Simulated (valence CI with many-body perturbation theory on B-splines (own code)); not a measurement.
Results of a calculation; reference values are marked as such.
**Fm³⁵⁺: magnetic and hyperfine properties of the levels**

Method: valence CI with perturbative core correlation (CI+MBPT): five valence electrons over a frozen Dirac-Fock core [Kr] 4d10 4f14, radial functions for each j: 9 s, 9 p, 8 d, 6 f, 3 g, 1 h, with the one-electron correlation potential Σ1, the two-electron term Σ2, the three-electron term Σ3, Breit, model QED; selected CI, second order for the rest (own B-spline code, finite nucleus).

No measured spectrum was set against this ion. As an estimate, large intervals hold to a few tenths of a per cent, small ones and those within an open d or f shell to about a per cent. The list stops below the first excitations out of the core.

A/g_I is the dipole constant over the nuclear g factor μ/I (μ in nuclear magnetons, uniformly magnetised nucleus), B/Q the quadrupole constant per barn. Both hold the static response of the core; the bare values leave it out. Large factors of s and p1/2 electrons are usually good to 5 to 10 %; those of open d and f shells near neutrality can be off by tens of per cent, and small factors of p3/2, d and f electrons come from cancelling terms and can be off by a factor of two or in sign, in half-filled shells by more. B is blank for J = 1/2, where it vanishes, and for nearly pure S terms. Energies count from the lowest level.

Levels are named by their leading jj configuration (3d3/2^4 stands for four electrons in 3d with j = 3/2), which in mixed levels can hold well under half, so a name can repeat and another be missing.

```
                     Level  E (cm⁻¹)      g  A/g_I (MHz)  A/g_I bare  B/Q (MHz/b)  B/Q bare
(5s^2 5p1/2^2 5p3/2) J=3/2         0  1.348        44500       40800       101000     96500
(5s^2 5p1/2 5p3/2^2) J=3/2    951760  1.462      -117000     -115000         9020      8640
(5s^2 5p1/2 5p3/2^2) J=5/2    982260  1.197       208000      199000         88.9       119
(5s^2 5p1/2 5p3/2^2) J=1/2   1022200  0.661       860000      829000                       
(5s^2 5p1/2^2 5d3/2) J=3/2   1047100  0.788        22300       21300        17700     15900
(5s^2 5p1/2^2 5d5/2) J=5/2   1260500  1.206        12100       11400        10000      8180
(5s 5p1/2^2 5p3/2^2) J=5/2   1634400  1.471       498000      477000        25600     24500
(5s 5p1/2^2 5p3/2^2) J=1/2   1719800  2.059      2310000     2220000                       
(5s 5p1/2^2 5p3/2^2) J=3/2   1727400  1.184      -397000     -384000       -17900    -17200
```

Timing: the run behind this took 2.8 min of wall time on one thread of Arm Neoverse V1. The host was shared with other jobs, which can slow a run.
